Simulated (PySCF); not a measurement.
**A survey of $^{29}$Si NMR shifts**

[PySCF 2.14.0 with density-fitted response routines: GFN2-xTB structure; σ from GIAO-PBE0/pcSseg-1; a single conformation; non-relativistic; averaged over atoms made equivalent by symmetry, fast rotation or ring inversion; no solvent]

Shieldings were converted by a linear fit to measured shifts: $^{29}$Si (scatter 8.9 ppm rms, 25.8 ppm with the 6 outliers that the fit left out vs TMS, solution or neat liquid). A few per cent of atoms miss by over 2 rms, more outside the fitted compound classes.

**Question.** Give the $^{29}$Si shifts of `C[SiH2]N([SiH3])[SiH2]CCC#N`, `C=C(C)[SiH2][C@H]([SiH3])[SiH2]Cl`.

**Answer.** 
```
                                                       compound                        environment  δ (ppm)
[CH3:1][SiH2:2][N:3]([SiH3:4])[SiH2:5][CH2:6][CH2:7][C:8]#[N:9]   Si2: silicon bonded to C, N, 2 H    -26.9
[CH3:1][SiH2:2][N:3]([SiH3:4])[SiH2:5][CH2:6][CH2:7][C:8]#[N:9]   Si5: silicon bonded to C, N, 2 H    -28.1
[CH3:1][SiH2:2][N:3]([SiH3:4])[SiH2:5][CH2:6][CH2:7][C:8]#[N:9]      Si4: silicon bonded to N, 3 H    -57.0
  [CH2:1]=[C:2]([CH3:3])[SiH2:4][C@H:5]([SiH3:6])[SiH2:7][Cl:8]  Si7: silicon bonded to C, Cl, 2 H    -18.9
  [CH2:1]=[C:2]([CH3:3])[SiH2:4][C@H:5]([SiH3:6])[SiH2:7][Cl:8]    Si4: silicon bonded to 2 C, 2 H    -45.0
  [CH2:1]=[C:2]([CH3:3])[SiH2:4][C@H:5]([SiH3:6])[SiH2:7][Cl:8]      Si6: silicon bonded to C, 3 H    -68.5
```

**Question.** Order these by $^{29}$Si shift, lowest first.
A. C=C(C)/C=C(\[SiH2]F)SC
B. FC[C@@H](F)CCN[SiH3]
C. C[C@@H](C(F)F)[Si@H](C)N
D. FCC1=C(F)C=C[SiH2]1
E. NC[C@H](C[SiH3])C(F)F

**Answer.** E (-67.3 ppm, silicon bonded to C, 3 H), B (-53.3 ppm, silicon bonded to N, 3 H), D (-44.5 ppm, silicon bonded to 2 C, 2 H, in a 5-membered ring), C (-21.8 ppm, silicon bonded to 2 C, N, H), A (-12.9 ppm, silicon bonded to C, F, 2 H).

Timing: 7 timed runs behind this (PBE0/pcSseg-1 NMR shielding; inputs of 14 to 23 atoms) took 21 s to 1.9 min of wall time each (median 98 s), on one thread of various Arm Neoverse and Intel Xeon processors (where recorded). Some hosts were shared, so the times are rough.
